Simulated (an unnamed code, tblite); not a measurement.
Cost and result up the ladder for [Co(tn)2]2+ (C6H20CoN4²⁺) (31 atoms). Total charge 2; quartet. Geometry: PBE-D4/def2-SVP.

```xyz
31

Co   -0.162   -0.285    0.192
N    -0.389   -0.013   -1.824
C    -1.426    1.029   -2.141
C    -2.791    0.713   -1.530
C    -2.902    0.827   -0.010
N    -2.141   -0.249    0.713
H     0.490    0.239   -2.306
H    -0.676   -0.898   -2.279
H    -1.046    2.005   -1.770
H    -1.523    1.124   -3.243
H    -3.518    1.428   -1.966
H    -3.145   -0.287   -1.871
H    -3.970    0.783    0.290
H    -2.514    1.806    0.340
H    -2.586   -1.159    0.496
H    -2.295   -0.135    1.729
N     1.021    1.127    1.087
C     2.484    0.841    0.894
C     2.892   -0.539    1.409
C     2.382   -1.742    0.617
N     0.899   -1.943    0.751
H     0.827    2.090    0.764
H     0.833    1.165    2.104
H     2.705    0.937   -0.190
H     3.079    1.623    1.410
H     4.001   -0.581    1.391
H     2.628   -0.644    2.487
H     2.907   -2.661    0.955
H     2.609   -1.626   -0.464
H     0.695   -2.185    1.737
H     0.633   -2.795    0.229
```

The unnamed code on 2 threads of AMD EPYC 7R13 on a shared host and a share (18 GiB) of an NVIDIA H100 80GB HBM3; xTB runs through tblite. Times are rough, summed over both states, and most runs start from the orbitals of an earlier one. ωB97M-V/def2-TZVP serves as the yardstick here, not as an exact answer. The other state is a quintet.

The xTB rows come from tblite. Single mean-field runs in def2-TZVP are fitted with def2-universal-jkfit. The order of the spin states hangs on the level: the doublet lies 0.06 eV below the quartet at BLYP-D4/def2-TZVP, but 0.22 eV above it at r2SCAN-D4/def2-TZVP. The order of the spin states hangs on the level: the triplet lies 0.14 eV below the quintet at PBE-D4/def2-TZVP, but 0.09 eV above it at r2SCAN-D4/def2-TZVP. The triplet is doubtful at r2SCAN-D4/def2-TZVP (⟨S²⟩ 2.34, where a pure state has 2.00).

Raw xTB energies of ions are shifted by several eV, and xTB has no spin-polarisation term.

| level | functions | wall time | vertical IE (eV) | difference from ωB97M-V/def2-TZVP (eV) |
| --- | --- | --- | --- | --- |
| GFN2-xTB | 69 | – | 20.40 | 3.05 |
| GFN1-xTB | 89 | – | 22.21 | 4.87 |
| r2SCAN-D4/def2-TZVP | 475 | 22 s | 16.42 | -0.93 |
| BLYP-D4/def2-TZVP (with forces) | 475 | 24 s | 16.25 | -1.09 |
| PBE-D4/def2-TZVP | 475 | 27 s | 16.25 | -1.09 |
| PBE0-D4/def2-TZVP (with forces) | 475 | 28 s | 16.97 | -0.37 |
| ωB97X-V/def2-TZVP | 475 | 38 s | 17.27 | -0.08 |
| ωB97M-V/def2-TZVP | 475 | 53 s | 17.34 | 0.00 |
